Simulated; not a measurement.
Reactions of `CC(=O)CCC=C(C)C`.

Computed with an electronic-structure code on PBE0-D4/def2-TZVP structures; ΔE is electronic, products minus reactants. CCSD(T)/CBS adds triple-zeta CCSD(T) − MP2 to the extrapolated MP2 energy (def2 sets, frozen cores). This one scheme is used for every species. For Br outer-core shells are correlated without core-valence functions, which leaves a few kJ/mol of doubt a bond. Scalar relativity is left out up to krypton. One conformer a species, not always the lowest.

(1) Order these by ΔE at CCSD(T)/CBS, lowest first. (An estimate is asked.)
A. `CC(=O)CCC=C(C)C` + CH₃OH → `COC(C)=O` + `CCC=C(C)C`
B. `CC(=O)CCC=C(C)C` + H–F → `CC(C)=CF` + `CCC(C)=O`
C. `CC(=O)CCC=C(C)C` + `C=O` → `CC(=O)CC=O` + `CC=C(C)C`
D. `CC(=O)CCC=C(C)C` + HBr → `CC(C)=CBr` + `CCC(C)=O`

Largest T1 diagnostic: 0.015, for `C=O`.

## Answers

(1) A (-12.7 kcal/mol), C (-5.5 kcal/mol), D (+2.8 kcal/mol), B (+10.7 kcal/mol).

Wall times of runs on species here: PBE0-D4/def2-TZVP vibrational analysis (9 runs), 1.2 s to 7.5 min each. They ran on 2 to 4 threads of various AMD EPYC, Arm Neoverse and Intel Xeon processors (where recorded). Some shared hosts; development build.
